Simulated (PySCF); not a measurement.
C₅H₆F₂.
Atom-mapped SMILES: `[CH2:1]=[C:2]=[CH:3][C:4]([CH3:5])([F:6])[F:7]` (hydrogens: H8, H9 on C1; H10 on C3; H11, H12, H13 on C5)

Method used: PBE0-D3(BJ)/def2-SVP geometry optimisation, gas phase in PySCF 2.14.0.

**Question.** List the bond lengths, angles and torsions at this level.

**Answer.** 
```json
{"bond": "C1=C2", "length (Å)": "1.306"}
{"bond": "C2=C3", "length (Å)": "1.308"}
{"bond": "C3–C4", "length (Å)": "1.504"}
{"bond": "C4–C5", "length (Å)": "1.504"}
{"bond": "C4–F6, C4–F7", "length (Å)": "1.365"}
{"bond": "C1–H8, C1–H9", "length (Å)": "1.095"}
{"bond": "C3–H10", "length (Å)": "1.096"}
{"bond": "C5–H11, C5–H12, C5–H13", "length (Å)": "1.098"}
```

Bonds in one row agree within 0.01 Å and their mean is given. A selection of angles:
```json
{"angle": "C2–C1–H8", "degrees": "121.1"}
{"angle": "H8–C1–H9", "degrees": "117.7"}
{"angle": "C1–C2–C3", "degrees": "179.7"}
{"angle": "C2–C3–C4", "degrees": "124.7"}
{"angle": "C2–C3–H10", "degrees": "120.6"}
{"angle": "C4–C3–H10", "degrees": "114.7"}
{"angle": "C3–C4–C5", "degrees": "116.6"}
{"angle": "C3–C4–F6", "degrees": "107.9"}
{"angle": "C5–C4–F6", "degrees": "109.2"}
{"angle": "F6–C4–F7", "degrees": "105.5"}
{"angle": "C4–C5–H11", "degrees": "110.2"}
{"angle": "C4–C5–H12", "degrees": "108.3"}
{"angle": "H11–C5–H12", "degrees": "109.4"}
```

Torsions: C2–C3–C4–C5 -1° (synperiplanar).

The C–C distances run from 1.306 Å (C1=C2, drawn double) to 1.504 Å (C4–C5, drawn single), a spread of 0.198 Å. Of the pairs four or more bonds apart, C2···H13 is among the closest relative to their van der Waals radii: 2.89 Å, 100 % of the sum of Bondi's values.

Not checked by PBE0-D3(BJ)/def2-SVP frequencies. The numbers are those of one conformer.

The PBE0-D3(BJ)/def2-SVP geometry optimisation behind this (13 atoms in its input) took 94 s of wall time on one thread of Arm Neoverse V1, with a peak memory of 0.5 GiB. The host was shared with other jobs, which can slow a run.
